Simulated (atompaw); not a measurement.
Logarithmic derivatives: francium (Fr), PAW (atompaw)

- Element: francium
- Generator: atompaw 4.2.0.5
- Type: PAW
- Functional: PBE
- Relativity: scalar-relativistic
- Frozen core: [Xe] 4f14 5d10
- Valence charge: 9
- Reference configuration: 6s2 6p6 6d0 7s0 7p0 (charge +1)
- Partial waves: 6s (bound): rc 2.90 bohr; 7s (bound, empty): rc 3.00 bohr; 6p (bound): rc 3.00 bohr; 7p (bound, empty): rc 3.00 bohr; 6d (bound, empty): rc 3.00 bohr; 6d channel at 0.05 Ry: rc 3.00 bohr
- Local potential: troulliermartins scheme with l = 3 at 0 Ry, radius 2.75 bohr
- Core correction: smooth core density matched at 2.05 bohr
- Augmentation charge: sinc compensation charge, radius 2.45 bohr; PAW radius 3.00 bohr; waves and projectors: custom rrkj vanderbiltortho

The phase is arctan(r·u′/u) with u = r·R(r), unwrapped; energies in Ry, scanned from -4 to 5 Ry. A pole is an energy at which the radial function vanishes at the test radius. The pseudo phase is shifted by a multiple of π to meet the all-electron one at the reference energy, and phase errors are pseudo minus all-electron; the curves can meet again beyond the range given. Levels narrower than the energy grid can be missing from the lists of poles.

| channel | radius (bohr) | reference energy (Ry) | poles, all-electron | poles, pseudo | unbroken range about the reference energy with phases within 0.05 rad | phase error 1 Ry above the reference energy (rad) |
| --- | --- | --- | --- | --- | --- | --- |
| s | 3.00 | -0.44 | -2.27, 3.57 | -2.27, 3.80 | the whole range | +0.012 |
| p | 3.00 | -0.25 | -0.69 | -0.69, 0.89 | below 0.8 | -0.004 |
| d | 3.00 | -0.30 | 1.48 | 1.47, 4.13 | below 2.7 | -0.000 |

Note: ghost state, extra bound levels that the all-electron valence spectrum of the same l lacks: s at -65.0 eV. A true bound ghost makes a file unfit for plane-wave use.

Phases in the d channel:

| E (Ry) | all-electron | pseudo |
| --- | --- | --- |
| -4.00 | 1.392 | 1.389 |
| -3.76 | 1.384 | 1.382 |
| -3.52 | 1.376 | 1.374 |
| -3.28 | 1.367 | 1.366 |
| -3.04 | 1.357 | 1.356 |
| -2.80 | 1.345 | 1.344 |
| -2.56 | 1.331 | 1.330 |
| -2.32 | 1.315 | 1.314 |
| -2.08 | 1.294 | 1.294 |
| -1.84 | 1.269 | 1.269 |
| -1.60 | 1.236 | 1.236 |
| -1.36 | 1.192 | 1.191 |
| -1.12 | 1.127 | 1.127 |
| -0.88 | 1.025 | 1.025 |
| -0.64 | 0.845 | 0.845 |
| -0.40 | 0.477 | 0.477 |
| -0.16 | -0.214 | -0.214 |
| 0.08 | -0.850 | -0.850 |
| 0.32 | -1.170 | -1.170 |
| 0.56 | -1.332 | -1.332 |
| 0.80 | -1.428 | -1.428 |
| 1.04 | -1.492 | -1.493 |
| 1.28 | -1.539 | -1.540 |
| 1.52 | -1.577 | -1.579 |
| 1.76 | -1.609 | -1.613 |
| 2.00 | -1.639 | -1.647 |
| 2.24 | -1.667 | -1.681 |
| 2.48 | -1.697 | -1.723 |
| 2.72 | -1.730 | -1.781 |
| 2.96 | -1.769 | -1.885 |
| 3.20 | -1.818 | -2.180 |
| 3.44 | -1.885 | -3.689 |
| 3.68 | -1.985 | -4.465 |
| 3.92 | -2.156 | -4.638 |
| 4.16 | -2.493 | -4.721 |
| 4.40 | -3.139 | -4.779 |
| 4.64 | -3.803 | -4.832 |
| 4.88 | -4.155 | -4.889 |

Time and hardware: the atompaw run behind this took 7.7 s of wall time on one thread (processor not recorded).
